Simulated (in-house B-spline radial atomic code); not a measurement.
Inner levels of uranium as electrons are removed. A shift is the extra binding of the orbital against the neutral atom ([Rn] 5f3 6d1 7s2). Computed with a radial B-spline atomic code at the basis-set limit: non-relativistic Hartree-Fock, average of the configuration, point nuclei.

This level leaves out relativity, spin-orbit splitting included, which matters for heavy ions.

```json
{"ion": "U68+", "configuration": "[Ar] 3d6", "shift of 1s (eV)": "4870.74", "radius of 1s (bohr)": "0.016434", "Σ<r²> (bohr²)": "0.38512"}
{"ion": "U69+", "configuration": "[Ar] 3d5", "shift of 1s (eV)": "5094.69", "radius of 1s (bohr)": "0.016434", "Σ<r²> (bohr²)": "0.36143"}
{"ion": "U70+", "configuration": "[Ar] 3d4", "shift of 1s (eV)": "5320.93", "radius of 1s (bohr)": "0.016434", "Σ<r²> (bohr²)": "0.33826"}
{"ion": "U71+", "configuration": "[Ar] 3d3", "shift of 1s (eV)": "5549.46", "radius of 1s (bohr)": "0.016434", "Σ<r²> (bohr²)": "0.3156"}
{"ion": "U72+", "configuration": "[Ar] 3d2", "shift of 1s (eV)": "5780.3", "radius of 1s (bohr)": "0.016434", "Σ<r²> (bohr²)": "0.29343"}
{"ion": "U73+", "configuration": "[Ar] 3d1", "shift of 1s (eV)": "6013.42", "radius of 1s (bohr)": "0.016434", "Σ<r²> (bohr²)": "0.27175"}
{"ion": "U74+", "configuration": "[Ne] 3s2 3p6", "shift of 1s (eV)": "6248.84", "radius of 1s (bohr)": "0.016434", "Σ<r²> (bohr²)": "0.25052"}
{"ion": "U75+", "configuration": "[Ne] 3s2 3p5", "shift of 1s (eV)": "6481.32", "radius of 1s (bohr)": "0.016432", "Σ<r²> (bohr²)": "0.22299"}
{"ion": "U76+", "configuration": "[Ne] 3s2 3p4", "shift of 1s (eV)": "6715.53", "radius of 1s (bohr)": "0.016431", "Σ<r²> (bohr²)": "0.19586"}
{"ion": "U77+", "configuration": "[Ne] 3s2 3p3", "shift of 1s (eV)": "6951.49", "radius of 1s (bohr)": "0.016429", "Σ<r²> (bohr²)": "0.16911"}
{"ion": "U78+", "configuration": "[Ne] 3s2 3p2", "shift of 1s (eV)": "7189.19", "radius of 1s (bohr)": "0.016427", "Σ<r²> (bohr²)": "0.14274"}
{"ion": "U79+", "configuration": "[Ne] 3s2 3p1", "shift of 1s (eV)": "7428.63", "radius of 1s (bohr)": "0.016426", "Σ<r²> (bohr²)": "0.11675"}
{"ion": "U80+", "configuration": "[Ne] 3s2", "shift of 1s (eV)": "7669.81", "radius of 1s (bohr)": "0.016424", "Σ<r²> (bohr²)": "0.091129"}
{"ion": "U81+", "configuration": "[Ne] 3s1", "shift of 1s (eV)": "7892.28", "radius of 1s (bohr)": "0.016424", "Σ<r²> (bohr²)": "0.062852"}
{"ion": "U82+", "configuration": "[He] 2s2 2p6", "shift of 1s (eV)": "8116.12", "radius of 1s (bohr)": "0.016423", "Σ<r²> (bohr²)": "0.03491"}
{"ion": "U83+", "configuration": "[He] 2s2 2p5", "shift of 1s (eV)": "8666.45", "radius of 1s (bohr)": "0.016415", "Σ<r²> (bohr²)": "0.030731"}
{"ion": "U84+", "configuration": "[He] 2s2 2p4", "shift of 1s (eV)": "9220.87", "radius of 1s (bohr)": "0.016408", "Σ<r²> (bohr²)": "0.02663"}
{"ion": "U85+", "configuration": "[He] 2s2 2p3", "shift of 1s (eV)": "9779.38", "radius of 1s (bohr)": "0.0164", "Σ<r²> (bohr²)": "0.022605"}
{"ion": "U86+", "configuration": "[He] 2s2 2p2", "shift of 1s (eV)": "10342", "radius of 1s (bohr)": "0.016392", "Σ<r²> (bohr²)": "0.018656"}
{"ion": "U87+", "configuration": "[He] 2s2 2p1", "shift of 1s (eV)": "10908.6", "radius of 1s (bohr)": "0.016384", "Σ<r²> (bohr²)": "0.01478"}
{"ion": "U88+", "configuration": "[He] 2s2", "shift of 1s (eV)": "11479.3", "radius of 1s (bohr)": "0.016376", "Σ<r²> (bohr²)": "0.010976"}
{"ion": "U89+", "configuration": "[He] 2s1", "shift of 1s (eV)": "11968.1", "radius of 1s (bohr)": "0.016375", "Σ<r²> (bohr²)": "0.0058139"}
{"ion": "U90+", "configuration": "1s2", "shift of 1s (eV)": "12459.4", "radius of 1s (bohr)": "0.016371", "Σ<r²> (bohr²)": "0.00071507"}
{"ion": "U91+", "configuration": "1s1", "shift of 1s (eV)": "14019.5", "radius of 1s (bohr)": "0.016304", "Σ<r²> (bohr²)": "0.00035444"}
```

Time and hardware: 25 timed runs behind this took 0.02 to 0.16 s of wall time each (median 0.04 s), on one thread (processor not recorded).
